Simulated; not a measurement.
Reactions of BrClMg, SMILES `[Cl][Mg][Br]`.

Calculated with an electronic-structure code (gas phase, PBE0-D4/def2-TZVP geometries, no zero-point term in ΔE). CCSD(T)/CBS is the MP2 limit (def2-TZVPP, def2-QZVPP) plus CCSD(T) − MP2 in def2-TZVPP, frozen cores. This one scheme is used for every species, atoms too. DFT in def2-TZVPP. No spin–orbit coupling; open shells (•) take unrestricted orbitals. Spin–orbit coupling would lower the free atoms: a little for Cl; clearly for Br. For Br, Mg outer-core shells are correlated without core-valence functions, so the limit isn't a true one: a few kJ/mol of doubt a bond, and 10 to 20 or more in all where bonds break to atoms. Scalar relativity is left out up to krypton. One conformer a species, not always the lowest.

```
                                              reaction  ωB97X-V (eV)
         `[Cl][Mg][Br]` + CH₃SH → `C[S][Mg][Cl]` + HBr          1.00
            `[Cl][Mg][Br]` + H–F → `[F][Mg][Br]` + HCl          0.20
`[Cl][Mg][Br]` + `O[SiH3]` → `[SiH3][O][Mg][Cl]` + HBr          0.58
          `[Cl][Mg][Br]` + NH₃ → `[NH2][Mg][Br]` + HCl          1.47
         `[Cl][Mg][Br]` + CH₃OH → `C[O][Mg][Br]` + HCl          0.85
                `[Cl][Mg][Br]` → Br• + Cl• + Mg (atom)          7.69
         `[Cl][Mg][Br]` + CH₃OH → `C[O][Mg][Cl]` + HBr          0.94
        `[Cl][Mg][Br]` + `CC` → `C[CH2][Mg][Br]` + HCl          2.38
                    `[Cl][Mg][Br]` → Br• + `[Mg][Cl]`•          4.34
            `[Cl][Mg][Br]` + H–F → `[F][Mg][Cl]` + HBr          0.29
```

Q: Give the CCSD(T)/CBS values in the same order. (Best estimate.)

A: the program gave: 0.96, 0.24, 0.50, 1.45, 0.80, 7.84, 0.90, 2.32, 4.54, 0.34 eV.

Largest T1 diagnostic: 0.011, for `O[SiH3]`.

Wall-clock times of runs on species here (2 to 9 atoms): PBE0-D4/def2-TZVPP single point (18 runs), 0.15 to 5.5 s each; PBE0-D4/def2-TZVP vibrational analysis (18 runs), 1.2 s to 2.8 min each. They ran on 2 to 4 threads of various AMD EPYC, Arm Neoverse and Intel Xeon processors (where recorded). Some hosts were shared, so the times are rough. The program was a development build.
